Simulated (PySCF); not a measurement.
Isomers of C2H6BN. Isolated molecules, 0 K electronic values unless said otherwise. One relaxed conformer stands for each flexible species; it need not be the lowest. Strings in code marks are SMILES.

Method: PBE-D3(BJ)/def2-TZVP // B3LYP-D3(BJ)/def2-TZVP run with PySCF. Excitations are Tamm–Dancoff values on a coarser integration grid. The basis has no diffuse functions, so Rydberg states are missing or too high.

| species | brightest of the four lowest singlets (TDA) (eV) | HOMO–LUMO gap (eV) | HOMO (eV) |
|---|---|---|---|
| `C=BCN` | 5.29 | 3.58 | … |
| `[C@H]1(N)CB1` | – | 3.04 | -5.29 |
| `C1CBN1` | 7.30 | 6.00 | -6.44 |
| `NBC=C` (C–C–B–N torsion 180°) | 6.30 | 4.72 | -6.37 |
| `CNB=C` | … | … | -4.80 |
| `B/C=N\C` | 5.37 | … | -5.60 |
| `[H]/N=C(\B)C` | – | 3.23 | -6.04 |
| `B/C=C/N` | 5.56 | … | -5.63 |
| `B/C=C\N` | 4.89 | … | -5.50 |
| `BC/C=N\[H]` | – | … | -6.07 |
| `BCN=C` | – | 3.39 | … |
| `C=NBC` | 6.04 | 4.44 | -6.29 |

Question: What belongs in the gaps?

Answer: 
- `C=BCN`, HOMO (eV): -5.28
- `CNB=C`, brightest of the four lowest singlets (TDA) (eV): 6.09
- `CNB=C`, HOMO–LUMO gap (eV): 4.57
- `B/C=N\C`, HOMO–LUMO gap (eV): 2.04
- `B/C=C/N`, HOMO–LUMO gap (eV): 3.79
- `B/C=C\N`, HOMO–LUMO gap (eV): 3.34
- `BC/C=N\[H]`, HOMO–LUMO gap (eV): 3.40
- `BCN=C`, HOMO (eV): -5.90
